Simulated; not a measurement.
The numbers below are computed, except where a source is named.
The fermium ion Fm+, 99 electrons, occupied as [Rn] 5f12 7s1 (the NIST ground configuration). Level of theory: scalar-relativistic Kohn-Sham, PBE, spin-polarised, spherical densities, finite nucleus; open shells are filled with parallel spins first (spin-orbit coupling, left out, can overturn this in heavy ions); Fermi nuclear charge, rms radius 5.89 fm (estimated from 0.836 A^(1/3) + 0.57 fm); hard spherical wall at 15 bohr (a radial shooting solver on a logarithmic mesh with Libxc functionals).

Unscreened Slater integrals over Kohn-Sham orbitals (eV). They are taken over the spin-up orbitals. Empty in this configuration: 6d.

integral     value
F0(7s,7s)   7.0641
F0(7s,5f)   8.9563
G3(7s,5f)  0.48620
F0(7s,6p)   8.6667
G1(7s,6p)  0.92709
F0(7s,6s)   8.8790
G0(7s,6s)  0.32338
F0(7s,6d)   7.4867
G2(7s,6d)   3.2567
F0(5f,5f)   22.459
F2(5f,5f)   10.975
F4(5f,5f)   7.1235
F6(5f,5f)   5.2176
F0(5f,6p)   17.405
F2(5f,6p)   7.4673
G2(5f,6p)   4.8400
G4(5f,6p)   3.5481
F0(5f,6s)   20.559
G3(5f,6s)   6.2950
F0(5f,6d)   10.619
F2(5f,6d)   2.8313
F4(5f,6d)   1.3967
G1(5f,6d)   1.5430
G3(5f,6d)   1.1110
G5(5f,6d)  0.82320
F0(6p,6p)   15.290
F2(6p,6p)   8.3094
F0(6p,6s)   16.943
G1(6p,6s)   10.197
F0(6p,6d)   10.178
F2(6p,6d)   4.2247
G1(6p,6d)   4.2928
G3(6p,6d)   2.6421
F0(6s,6s)   19.544
F0(6s,6d)   10.553
G2(6s,6d)   1.7847
F0(6d,6d)   8.1922
F2(6d,6d)   4.1220
F4(6d,6d)   2.6594

Derived for the open shells (J is the average intra-shell exchange parameter used in DFT+U). 5f: F4/F2 = 0.649, F6/F2 = 0.475, J = (286 F2 + 195 F4 + 250 F6)/6435 = 0.9063 eV.

The calculation behind this took 0.47 s of wall time on one thread (processor not recorded).
